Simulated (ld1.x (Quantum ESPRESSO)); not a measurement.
**Transferability test, PAW potential for V (Z = 23)**

V, PAW, made with ld1.x (Quantum ESPRESSO) 7.5 (PBE, scalar-relativistic). Core [Ne], reference 3s2 3p6 3d3 4s2 4p0. Waves: 3s (bound): rcut 1.40, rcutus 1.60 bohr; 4s (bound): rcut 1.40, rcutus 1.60 bohr; 3p (bound): rcut 1.40, rcutus 1.85 bohr; 4p (bound, empty): rcut 1.40, rcutus 1.85 bohr; 3d (bound): rcut 1.05, rcutus 1.40 bohr; 3d channel at 1.2 Ry: rcut 1.05, rcutus 1.40 bohr; 4f channel at 0.3 Ry: rcut 1.90, rcutus 2.00 bohr; 4f channel at 5.3 Ry: rcut 1.90, rcutus 2.00 bohr. Local part: all-electron potential smoothed inside 1.40 bohr (lloc = -1). Core correction: Bessel-smoothed model core inside 1.30 bohr. Augmentation charge: PSQ, inside the norm-conserving radii.

Energies are relative to the spin-unpolarised reference configuration 3s2 3p6 3d3 4s2 4p0; without spin polarisation the order of configurations can differ from experiment.

Its overlap operator is not positive definite in a basis up to 400 Ry (lowest eigenvalue p -537.16), so the file is unfit for use: the generalised eigenproblem breaks down once the basis is large enough, and its test numbers describe a broken file.

| valence configuration | charge | ΔE all-electron (eV) | error AE − PS (meV) |
| --- | --- | --- | --- |
| 3s2 3p6 3d3 4s1 4p0 | +1 | 7.735 | -20 |
| 3s2 3p6 3d3 4s0 4p0 | +2 | 22.031 | -216 |
| 3s2 3p6 3d2 4s0 4p0 | +3 | 50.928 | -12 |
| 3s2 3p6 3d4 4s0 4p0 | +1 | 7.197 | -428 |
| 3s2 3p6 3d3 4s1.5 4p0 | +0.5 | 3.092 | -3.3 |
| 3s2 3p6 3d3.5 4s1.5 4p0 | 0 | 0.055 | -46 |
| 3s1 3p6 3d3 4s2 4p0 | +1 | 77.430 | -407 |

Levels in the configuration 3s2 3p6 3d4 4s0 4p0:

| level | all-electron (eV) | pseudo (eV) |
| --- | --- | --- |
| 3s | -73.184 | -72.935 |
| 3p | -47.183 | -46.830 |
| 3d | -8.988 | -8.856 |

These tests converged, but a pseudo level misses the all-electron one widely, so the file describes the atom poorly there or has found another state: 3s2 3p6 3d2 4s0 4p0: empty 4p by 6.5 eV (a node warning on the way); 3s1 3p6 3d3 4s2 4p0: empty 4p by 2.1 eV.

The ghost test of this file was not conclusive.

Timing: the run behind this took 2.5 s of wall time on one thread (processor not recorded).
